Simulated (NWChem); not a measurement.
```json
[
 {"": "A", "SMILES": "C[O][InH][OH]", "formula": "CH5InO2", "geometry optimised at": "PBE-D3(BJ)/def2-SVP"},
 {"": "B", "SMILES": "[Cl][Rb]", "formula": "RbCl", "geometry optimised at": "PBE0/def2-SVP"},
 {"": "C", "SMILES": "[Br][BiH2]", "formula": "BiH2Br", "geometry optimised at": "PBE0/def2-SVP"},
 {"": "D", "SMILES": "[O]=[Ti]([F])[Cl]", "formula": "TiOClF", "geometry optimised at": "PBE0/def2-SVP"}
]
```

Problem. Rank by vertical ionisation energy (ΔSCF), lowest first, as NWChem gives it at PBE0/def2-SVP; def2 core potentials past Kr. Flexible species stand in one conformer each, which need not be the lowest.

Solution. B (8.52 eV), A (9.25 eV), C (9.65 eV), D (11.69 eV)
